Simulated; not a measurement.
`C[CH2][Ge]([OH])([OH])[OH]`. Total charge 0; spin multiplicity 1.

```csv
atom,x (Å),y (Å),z (Å)
C1,1.4334,-0.2530,-1.3636
C2,-0.0741,-0.3288,-1.1552
Ge3,-0.6026,0.1241,0.6454
O4,-0.0296,-1.0897,1.8067
O5,0.0815,1.6835,1.1489
O6,-2.3651,0.2413,0.8097
H7,1.6978,-0.5052,-2.3932
H8,1.9603,-0.9486,-0.7068
H9,1.8133,0.7500,-1.1580
H10,-0.4556,-1.3332,-1.3565
H11,-0.6059,0.3530,-1.8239
H12,0.4334,-0.6751,2.5391
H13,-0.6057,2.2753,1.4651
H14,-2.6811,-0.2938,1.5422
```

Problem. List the harmonic frequencies (cm⁻¹, unscaled) at PBE0-D4/def2-TZVP. (An estimate is asked.)

Solution. The program gave: 51, 86, 112, 137, 172, 247, 251, 252, 257, 313, 322, 600, 702, 709, 716, 719, 898, 902, 904, 985, 989, 1058, 1259, 1263, 1410, 1448, 1498, 1498, 3052, 3069, 3112, 3122, 3136, 3891, 3892, 3893.

Problem. Is this a minimum?

Solution. Yes, all 36 modes are real.

Problem. Give the ideal-gas thermochemistry at 298.15 K and 1 bar (rigid rotor, harmonic oscillator; point group C1, symmetry number 1).

Solution. Zero-point energy 280.7 kJ/mol; H(298) − E = 309.5 kJ/mol; entropy 408.8 J/(mol·K), of which translation 171.6, rotation 116.0, vibration 121.2; G(298) − E = 187.6 kJ/mol. Modes under 100 cm⁻¹ are hindered rotations or soft bends, so the harmonic entropy is rough.

Problem. And at 400, 500, 600, 800 and 1000 K?

Solution. 
```
T (K)  H − E (kJ/mol)  S (J/mol/K)  G − E (kJ/mol)
  400           326.0        456.3           143.5
  500           344.6        497.5            95.8
  600           364.9        534.6            44.2
  800           409.8        599.0           -69.4
 1000           458.8        653.6          -194.8
```

Wall times of runs on this molecule (14 atoms): PBE0-D4/def2-TZVP relaxation, 27 s; PBE0-D4/def2-TZVP vibrational analysis, 3.5 min. They ran on 8 threads of Arm Neoverse V1. The hosts were shared, so the times are rough. The program was a development build.
